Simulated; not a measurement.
Gas-phase electronic energies from the program, PBE0-D4/def2-TZVP geometries. CCSD(T)/CBS adds triple-zeta CCSD(T) − MP2 to the extrapolated MP2 energy (def2 sets, frozen cores). Functionals use def2-TZVPP. One conformer a species, not always the lowest.

Reaction (formal exchange of groups at a B–C bond): `CBP` + `NCSP` → `PBSP` + `CCN`

Task: Is it downhill or uphill in electronic energy at CCSD(T)/CBS, and by how much? (Estimate.)

Result: The calculation gave: Downhill: ΔE = -74.3 kJ/mol.

Task: What do these levels give: BLYP-D4, B97M-V, PBE-QIDH, r2SCANh, CAM-B3LYP, MP2/CBS(def2)? (An estimate is asked.)

Result: The calculation gave: BLYP-D4 -67.2, B97M-V -70.7, PBE-QIDH -75.0, r2SCANh -69.6, CAM-B3LYP -71.3, MP2/CBS(def2) -74.8 kJ/mol.

Largest T1 diagnostic among the species: 0.016.

At CCSD(T), def2-SVP lies −16.8 kJ/mol from the extrapolated value and def2-TZVPP −3.0 kJ/mol. Leaving LDA and LC-ωPBE aside and taking each functional with its dispersion term where it has one, the values spread over 7.8 kJ/mol, from PBE-QIDH to BLYP-D4. From BLYP to BHLYP (50 % exact exchange), in def2-TZVPP and without D4, ΔE moves by −3.8 kJ/mol.

Wall times of runs on species here (9 to 10 atoms): CCSD(T)/def2-SVP single point (4 runs), 1.2 to 4.5 s each; PBE0-D4/def2-TZVP vibrational analysis (4 runs), 47 s to 3.3 min each. They ran on 2 threads of various Arm Neoverse and Intel Xeon processors (where recorded). Some hosts were shared, and the program was a development build.
